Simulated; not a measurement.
Cm I, 96 electrons, occupied as [Rn] 5f7 6d1 7s2 (the NIST ground configuration). All-electron calculation, Dirac Kohn-Sham, PBEsol, spin-unpolarised, spherical densities, finite nucleus; open shells are shared between the two j in proportion to 2j + 1; Fermi nuclear charge, rms radius 5.8153 fm. Program: a radial shooting solver on a logarithmic mesh with Libxc functionals.

Spin-orbit splittings of the eigenvalues, e(l+1/2) - e(l-1/2), with zeta = 2 splitting/(2l+1) and mean radii in bohr:

\begin{tabular}{lrrrrr}
shell & occ. & splitting (eV) & zeta (eV) & <r> j=l-1/2 & <r> j=l+1/2 \\ \hline
2p & 6 & 4737 & 3158 & 0.04255 & 0.05334 \\
3p & 6 & 1103 & 735.6 & 0.1292 & 0.1486 \\
3d & 10 & 218.4 & 87.37 & 0.1278 & 0.1334 \\
4p & 6 & 294.0 & 196.0 & 0.2962 & 0.3338 \\
4d & 10 & 53.28 & 21.31 & 0.3287 & 0.3398 \\
4f & 14 & 14.39 & 4.111 & 0.3250 & 0.3304 \\
5p & 6 & 73.39 & 48.93 & 0.6350 & 0.7148 \\
5d & 10 & 10.97 & 4.387 & 0.7894 & 0.8171 \\
5f & 7 & 1.396 & 0.3989 & 1.215 & 1.256 \\
6p & 6 & 11.89 & 7.928 & 1.501 & 1.758 \\
6d & 1 & 0.5766 & 0.2306 & 3.027 & 3.303 \\
\end{tabular}

The calculation behind this took 0.2 s of wall time on one thread (processor not recorded).
